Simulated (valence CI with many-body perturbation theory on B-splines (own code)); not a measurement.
**E1 line list for Es LXVIII**

Computed by configuration interaction combined with many-body perturbation theory (CI+MBPT): four valence electrons over a frozen Dirac-Fock core [Ar] 3d10, a basis of 11 s, 11 p, 10 d, 8 f, 5 g, 2 h functions for each j, with the one-electron correlation potential Σ1, the two-electron term Σ2, the three-electron term Σ3, Breit, model QED; selected CI, second order for the rest, scaled by the run's own slope (own B-spline code, finite nucleus).

No measured spectrum was set against this ion. As an estimate, large intervals hold to a few tenths of a per cent, small ones and those within an open d or f shell to about a per cent. Among the levels kept, up to 540 cm⁻¹ of a level comes from second order outside the variational space, and about a tenth of that is noise between levels of different J, which matters for small intervals.

Lines 1 to 50 of 550 in falling wavelength, among levels below 14767 × 10³ cm⁻¹, chosen from the strongest by gf and those to the six lowest levels. Wavelengths and rates use the calculated energies. Electric multipoles are in the length gauge, E1 and E2 with the static RPA response of the core. Weak lines are less certain than strong ones. Lines between different terms over intervals too small for the method are left out, as are lines whose strength nearly cancels. Where a level lies close to another of its J and parity, the split of strength between their lines is uncertain. The highest levels of a list are the least certain.

Levels are named by their leading jj configuration (3d3/2^4 stands for four electrons in 3d with j = 3/2), which in mixed levels can hold well under half, so a name can repeat and another be missing. Letters in brackets count levels of one name in rising energy.

```csv
λ vac (Å),Upper,Lower,A (s⁻¹),log gf,Branch %
83.64,(4s 4p1/2 4p3/2 4d3/2) J=4,(4s^2 4p3/2 4d3/2) J=3,2.68e+10,-0.60,26.7
83.13,(4s 4p1/2 4d3/2 4d5/2) J=5,(4s^2 4d3/2 4d5/2) J=4,3.02e+10,-0.46,9.9
80.78,(4s 4p1/2 4p3/2 4f5/2) J=4 [b],(4s^2 4p3/2 4f5/2) J=3,1.65e+10,-0.84,0.5
80.39,(4s 4p1/2 4p3/2 4f5/2) J=5,(4s^2 4p3/2 4f5/2) J=4,3.21e+10,-0.47,1.9
78.12,(4s 4p1/2 4d5/2^2) J=5,(4s^2 4d5/2^2) J=4,4.04e+10,-0.39,1.7
77.52,(4s 4p1/2 4p3/2 4f7/2) J=6,(4s^2 4p3/2 4f7/2) J=5,4.50e+10,-0.28,8.6
76.88,(4s 4p1/2 4p3/2 4d5/2) J=5,(4s^2 4p3/2 4d5/2) J=4,3.75e+10,-0.44,99.5
76.47,(4s 4p1/2 4p3/2 4f7/2) J=5 [b],(4s^2 4p3/2 4f7/2) J=4,3.96e+10,-0.42,5.6
76.18,(4s 4p1/2 4d5/2^2) J=3 [a],(4s^2 4d5/2^2) J=2,4.35e+10,-0.58,1.7
76.07,(4s 4p1/2^2 4p3/2) J=2,(4s^2 4p1/2 4p3/2) J=2,3.16e+10,-0.86,47.2
75.66,(4s 4p1/2 4p3/2 4f5/2) J=4 [a],(4s^2 4d3/2 4d5/2) J=4,1.92e+10,-0.83,0.4
75.56,(4s 4p1/2 4p3/2 4f7/2) J=4 [b],(4s^2 4p3/2 4f7/2) J=3,2.87e+10,-0.66,1.8
75.44,(4s 4p1/2 4p3/2 4d5/2) J=4 [c],(4s^2 4p3/2 4d5/2) J=3,2.69e+10,-0.69,0.5
75.41,(4s 4p1/2 4p3/2^2) J=3,(4s^2 4p3/2^2) J=2,3.65e+10,-0.66,2.3
75.40,(4p1/2^2 4p3/2 4d5/2) J=4,(4s 4p1/2 4p3/2 4d5/2) J=3 [c],2.71e+10,-0.68,0.7
75.32,(4s 4p1/2^2 4f5/2) J=3,(4s^2 4p1/2 4f5/2) J=2,4.74e+10,-0.55,5.2
75.03,(4s 4p1/2^2 4d5/2) J=3,(4s^2 4p1/2 4d5/2) J=3,3.25e+10,-0.72,3.1
74.98,(4p1/2^2 4p3/2 4d5/2) J=3,(4s 4p1/2 4p3/2 4d5/2) J=2 [e],3.08e+10,-0.74,0.6
74.26,(4s 4p1/2 4p3/2 4f5/2) J=3 [b],(4s^2 4p3/2 4f5/2) J=3,2.58e+10,-0.83,0.4
74.22,(4s 4p1/2^2 4d5/2) J=3,(4s^2 4p1/2 4d5/2) J=2,4.51e+10,-0.58,4.3
73.77,(4p1/2^2 4p3/2 4d5/2) J=3,(4s 4p1/2 4p3/2 4d5/2) J=3 [d],3.56e+10,-0.69,0.7
73.73,(4s 4p1/2 4p3/2 4d5/2) J=3 [b],(4s^2 4p3/2 4d5/2) J=2,2.74e+10,-0.81,1.1
73.64,(4s 4p1/2^2 4f7/2) J=4,(4s^2 4p1/2 4f7/2) J=4,3.70e+10,-0.57,7.2
73.56,(4s 4p1/2 4p3/2 4d3/2) J=3 [c],(4s^2 4p3/2 4d3/2) J=3,4.79e+10,-0.57,0.5
73.42,(4s 4p1/2^2 4f7/2) J=4,(4s^2 4p1/2 4f7/2) J=3,6.37e+10,-0.33,12.5
73.27,(4s 4p1/2^2 4p3/2) J=2,(4s^2 4p1/2 4p3/2) J=1,3.53e+10,-0.85,52.8
73.11,(4s 4p1/2 4p3/2 4f5/2) J=4 [d],(4s^2 4p3/2 4f5/2) J=4,3.34e+10,-0.62,0.7
72.89,(4s 4p1/2 4d5/2^2) J=2 [b],(4s^2 4d5/2^2) J=2,4.69e+10,-0.73,1.7
72.46,(4s 4p1/2^2 4d3/2) J=1,(4s^2 4p1/2 4d3/2) J=2,7.21e+10,-0.77,48.9
72.45,(4p1/2^2 4p3/2 4d5/2) J=4,(4s 4p1/2 4p3/2 4d5/2) J=4 [b],2.24e+10,-0.80,0.6
72.37,(4p1/2^2 4p3/2 4d3/2) J=2,(4s 4p1/2 4p3/2 4d3/2) J=2 [b],4.03e+10,-0.80,1.3
72.19,(4s 4p1/2 4p3/2 4d5/2) J=2 [d],(4s^2 4p3/2 4d5/2) J=1,4.69e+10,-0.74,0.7
71.96,(4s 4p1/2^2 4f5/2) J=2,(4s^2 4p1/2 4f5/2) J=3,7.38e+10,-0.54,6.5
71.90,(4s 4p1/2 4d5/2^2) J=4 [b],(4s^2 4d5/2^2) J=4,4.25e+10,-0.53,1.4
71.85,(4p1/2^2 4p3/2 4d3/2) J=3,(4s 4p1/2 4p3/2 4d3/2) J=3 [c],5.94e+10,-0.49,1.0
71.22,(4s 4p1/2^2 4f7/2) J=3,(4s^2 4p1/2 4f7/2) J=4,7.29e+10,-0.41,12.5
71.05,(4s 4p1/2^2 4f5/2) J=3,(4s^2 4p1/2 4f5/2) J=3,4.43e+10,-0.63,4.9
70.86,(4s 4p1/2 4d5/2^2) J=3 [b],(4s^2 4d5/2^2) J=4,3.88e+10,-0.69,0.6
70.37,(4p1/2^2 4p3/2 4d5/2) J=1,(4s 4p1/2 4p3/2 4d5/2) J=2 [d],8.46e+10,-0.72,1.8
70.27,(4s 4p1/2 4p3/2 4f7/2) J=3 [d],(4s^2 4p3/2 4f7/2) J=2,6.29e+10,-0.49,0.8
69.91,(4s 4p1/2^2 4d3/2) J=2,(4s^2 4p1/2 4d3/2) J=2,5.23e+10,-0.72,35.2
69.83,(4s 4p1/2^2 4d5/2) J=2,(4s^2 4p1/2 4d5/2) J=3,7.91e+10,-0.54,7.0
69.63,(4s 4p1/2 4d3/2 4d5/2) J=3 [d],(4s^2 4d3/2 4d5/2) J=4,3.28e+10,-0.78,0.3
69.52,(4s 4p1/2 4p3/2 4f7/2) J=4 [c],(4s^2 4p3/2 4f7/2) J=4,3.01e+10,-0.71,0.6
69.33,(4s 4p1/2 4p3/2 4d5/2) J=3 [d],(4s^2 4p3/2 4d5/2) J=3,4.63e+10,-0.63,0.6
69.15,(4s 4p1/2 4p3/2 4f7/2) J=3 [c],(4s^2 4p3/2 4f7/2) J=4,5.80e+10,-0.54,0.9
69.08,(4p1/2^2 4d3/2^2) J=2,(4s 4p1/2 4d3/2^2) J=3,1.01e+11,-0.44,23.7
68.80,(4s 4p1/2 4p3/2 4f7/2) J=4 [c],(4s^2 4p3/2 4f7/2) J=3,2.59e+10,-0.78,0.5
68.62,(4s 4p1/2 4p3/2 4d5/2) J=4 [b],(4s^2 4p3/2 4d5/2) J=4,2.63e+10,-0.78,1.6
68.52,(4s 4p1/2 4p3/2 4f7/2) J=5 [c],(4s^2 4p3/2 4f7/2) J=5,4.77e+10,-0.43,0.9
```

The run behind this took 2.6 min on one thread of Arm Neoverse V2. The host was shared with other jobs, which can slow a run.
